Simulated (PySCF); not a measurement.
Order these species by their calculated properties.

Each SMILES stands for a single optimised conformer of the isolated species, non-relativistic unless stated. Electronic properties by PySCF.

Dipoles, sizes and rotational constants follow the conformer. The torsions of the flexible species, by atom-mapped SMILES:
- `[cH:1]1[n:2][s:3][c:4]([C:5]2[CH2:6][CH2:7]2)[n:8]1`: S3–C4–C5–C6 0°
- `[CH:1]1[CH2:2][C@@H:3]1[c:4]1[n:5][cH:6][n:7][s:8]1`: C2–C3–C4–N5 -29°
- `[CH2:1]=[C:2][n:3]1[cH:4][cH:5][n:6][cH:7]1`: C1–C2–N3–C4 -102°
- `[CH3:1][CH2:2][CH:3][CH2:4][O:5][SiH3:6]`: C1–C2–C3–C4 156°, C2–C3–C4–O5 79°, C3–C4–O5–Si6 -178°
- `[CH+:1]=[C:2][C@@H:3]1[C@H:4]([C:5]#[N:6])[C@H:7]1[CH:8]([F:9])[F:10]`: C4–C7–C8–F9 27°
- `[O:1]=[C:2][O:3][SiH3:4]`: O1–C2–O3–Si4 0°
- `[CH3:1][SiH2:2][CH2:3][C:4]([OH:5])[SiH3:6]`: C1–Si2–C3–C4 -64°, Si2–C3–C4–O5 -76°, H–O5–C4–C3 -8°
- `[CH3:1][NH:2][C:3](=[S:4])/[CH:5]=[C:6]\[C:7]#[N:8]`: C1–N2–C3–S4 -1°, N2–C3–C5–C6 178°

(1) Rank by smallest rotational constant, highest first (GFN2-xTB).
A. `[CH]1C[C@@H]1C1=NC=NS1` [radical]
B. `c1nsc([C]2CC2)n1` [radical]
C. `C=[C]n1ccnc1` [radical]
D. `[CH+]=[C][C@@H]1[C@H](C#N)[C@H]1C(F)F` [radical]
E. `[C](=O)O[SiH3]` [radical]
F. `CC[CH]CO[SiH3]` [radical]

(2) Give the two extremes of that set in cm⁻¹.

(3) Rank by isotropic g value, highest first (unrestricted B3LYP/pcH-1, mean-field spin–orbit at GFN2-xTB geometries).
A. `[CH+]=[C][C@@H]1[C@H](C#N)[C@H]1C(F)F` [radical]
B. `n1cnc([C]2CC2)s1` [radical]
C. `CNC(=S)/C=[C]\C#N` [radical]
D. `C[SiH2]C[C](O)[SiH3]` [radical]
E. `[CH]1C[C@@H]1c1ncns1` [radical]

(4) By how much do the two ends of that ranking differ?

Answers

(1) E (3.148 GHz), C (1.702 GHz), A (1.097 GHz), B (0.998 GHz), F (0.922 GHz), D (0.710 GHz).

(2) `[CH+]=[C][C@@H]1[C@H](C#N)[C@H]1C(F)F` [charge +1 and doublet state]: 0.0237 cm⁻¹; `O=[C]O[SiH3]` [doublet state]: 0.1050 cm⁻¹.

(3) A (2.00631), B (2.00563), D (2.00333), E (2.00275), C (2.00230).

(4) By 0.00401, between `[CH+]=[C][C@@H]1[C@H](C#N)[C@H]1C(F)F` [charge +1 and doublet state] and `CNC(=S)/C=[C]\C#N` [doublet state].

Time and hardware: 8 timed runs behind this (inputs of 7 to 17 atoms) needed 13 s to 2.1 min of wall time each (median 76 s), on one thread of Arm Neoverse V1 or Arm Neoverse V2. The hosts were shared, so the times are rough.
